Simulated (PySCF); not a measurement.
H$_{6}$BN, charge -1, doublet, at the geometry of the source list (a state made from the parent by changing its charge; the spin is typed, not shown lowest) (in this run its highest filled SCF level lies above zero, so its values depend strongly on the basis, on diffuse functions most of all); B3LYP/def2-SVP, SS(V)PE(methanol) (PySCF).

Here is a job for PySCF.
```python
from pyscf import gto, scf, dft, solvent

mol = gto.M(
    atom='''
B    -0.82200000    0.11210000   -0.02010000
N     0.82110000   -0.11420000    0.02140000
H    -1.22570000   -0.61330000   -0.87230000
H    -0.97780000    1.26380000   -0.28050000
H    -1.21540000   -0.18010000    1.06650000
H     1.01580000   -1.07170000    0.29120000
H     1.21440000    0.53030000    0.69760000
H     1.18950000    0.07300000   -0.90400000
''',
    basis='def2-svp',
    charge=-1,
    spin=1,
    verbose=4,
)

mf = dft.UKS(mol)
mf.xc = 'b3lyp'
mf = mf.PCM()
mf.with_solvent.method = 'SS(V)PE'
mf.with_solvent.eps = 32.613
mf.kernel()
```

It wrote (shortened):

```
PySCF version 2.14.0

[INPUT] verbose = 4
[INPUT] num. atoms = 8
[INPUT] num. electrons = 19
[INPUT] charge = -1
[INPUT] spin (= nelec alpha-beta = 2S) = 1
[INPUT] symmetry False subgroup None
[INPUT] Mole.unit = angstrom
[INPUT] Symbol           X                Y                Z      unit          X                Y                Z       unit  Magmom
[INPUT]  1 B     -0.822000000000   0.112100000000  -0.020100000000 AA   -1.553354874392   0.211838298564  -0.037983495104 Bohr   0.0
[INPUT]  2 N      0.821100000000  -0.114200000000   0.021400000000 AA    1.551654120880  -0.215806723425   0.040440139066 Bohr   0.0
[INPUT]  3 H     -1.225700000000  -0.613300000000  -0.872300000000 AA   -2.316237310879  -1.158969032196  -1.648408098458 Bohr   0.0
[INPUT]  4 H     -0.977800000000   1.263800000000  -0.280500000000 AA   -1.847774204600   2.388235876225  -0.530068177940 Bohr   0.0
[INPUT]  5 H     -1.215400000000  -0.180100000000   1.066500000000 AA   -2.296773131796  -0.340339675034   2.015392911849 Bohr   0.0
[INPUT]  6 H      1.015800000000  -1.071700000000   0.291200000000 AA    1.919583797333  -2.025219487696   0.550288247473 Bohr   0.0
[INPUT]  7 H      1.214400000000   0.530300000000   0.697600000000 AA    2.294883405672   1.002121763857   1.318272944497 Bohr   0.0
[INPUT]  8 H      1.189500000000   0.073000000000  -0.904000000000 AA    2.247829225170   0.137950007093  -1.708312416607 Bohr   0.0

nuclear repulsion = 40.7675811333155
number of shells = 30
number of NR pGTOs = 90
number of NR cGTOs = 58
basis = def2-svp
ecp = {}

******** <class 'pyscf.solvent._attach_solvent.PCMUKS'> ********
method = PCMUKS
initial guess = minao
damping factor = 0
level_shift factor = 0
DIIS = <class 'pyscf.scf.diis.CDIIS'>
diis_start_cycle = 1
diis_space = 8
diis_damp = 0
SCF conv_tol = 1e-09
SCF conv_tol_grad = None
SCF max_cycles = 50
direct_scf = True
direct_scf_tol = 1e-13
number electrons alpha = 10  beta = 9
XC library pyscf.dft.libxc version 7.1.2
    S. Lehtola, C. Steigemann, M. J. T. Oliveira, and M. A. L. Marques,  SoftwareX 7, 1–5 (2018)
XC functionals = b3lyp
    P. J. Stephens, F. J. Devlin, C. F. Chabalowski, and M. J. Frisch,  J. Phys. Chem. 98, 11623 (1994)
radial grids:
    Treutler-Ahlrichs [JCP 102, 346 (1995); DOI:10.1063/1.469408] (M4) radial grids

becke partition: Becke, JCP 88, 2547 (1988); DOI:10.1063/1.454033
pruning grids: <function nwchem_prune>
grids dens level: 3
symmetrized grids: False
atomic radii adjust function: <function treutler_atomic_radii_adjust>
small_rho_cutoff = 0
******** <class 'pyscf.solvent.pcm.PCM'> (In testing) ********

WARN: PCM is an experimental feature. It is still in testing.
Features and APIs may be changed in the future.

lebedev_order = 29 (302 grids per sphere)
eps = 32.613
frozen = False
Set gradient conv threshold to 3.16228e-05
tot grids = 86800
PCM E_diel = -0.000263045226072006
Solvent Energy = -0.000263045226072006
init E= -83.0382310754886

PCM E_diel = -0.0978794583921157
Solvent Energy = -0.0978794583921157
cycle= 1 E= -83.0711729977108  delta_E= -0.0329  |g|= 0.312  |ddm|= 3.87
PCM E_diel = -0.0806021556169683
Solvent Energy = -0.0806021556169683
cycle= 2 E= -83.0746174701772  delta_E= -0.00344  |g|= 0.351  |ddm|= 2.18
PCM E_diel = -0.0838233684122904
Solvent Energy = -0.0838233684122904
cycle= 3 E= -83.1495996139903  delta_E= -0.075  |g|= 0.0432  |ddm|= 0.696
PCM E_diel = -0.0836972846695908
Solvent Energy = -0.0836972846695908
cycle= 4 E= -83.1506365436474  delta_E= -0.00104  |g|= 0.0199  |ddm|= 0.139
PCM E_diel = -0.0832920446338731
Solvent Energy = -0.0832920446338731
cycle= 5 E= -83.150925157885  delta_E= -0.000289  |g|= 0.00376  |ddm|= 0.152
PCM E_diel = -0.0831261265462772
Solvent Energy = -0.0831261265462772
cycle= 6 E= -83.1509535498115  delta_E= -2.84e-05  |g|= 0.000875  |ddm|= 0.0727
PCM E_diel = -0.0830709531284325
Solvent Energy = -0.0830709531284325
cycle= 7 E= -83.1509555324433  delta_E= -1.98e-06  |g|= 0.000154  |ddm|= 0.0238
PCM E_diel = -0.0830659844835821
Solvent Energy = -0.0830659844835821
cycle= 8 E= -83.1509555598814  delta_E= -2.74e-08  |g|= 3.53e-05  |ddm|= 0.0027
PCM E_diel = -0.0830668862598109
Solvent Energy = -0.0830668862598109
cycle= 9 E= -83.1509555617382  delta_E= -1.86e-09  |g|= 7.85e-06  |ddm|= 0.000561
PCM E_diel = -0.0830668023199117
Solvent Energy = -0.0830668023199117
cycle= 10 E= -83.1509555620196  delta_E= -2.81e-10  |g|= 3.35e-06  |ddm|= 0.00024
PCM E_diel = -0.0830668017283128
Solvent Energy = -0.0830668017283128
Extra cycle  E= -83.1509555621031  delta_E= -8.35e-11  |g|= 2.65e-06  |ddm|= 0.000129
converged SCF energy = -83.1509555621031  <S^2> = 0.75068555  2S+1 = 2.0006854
```
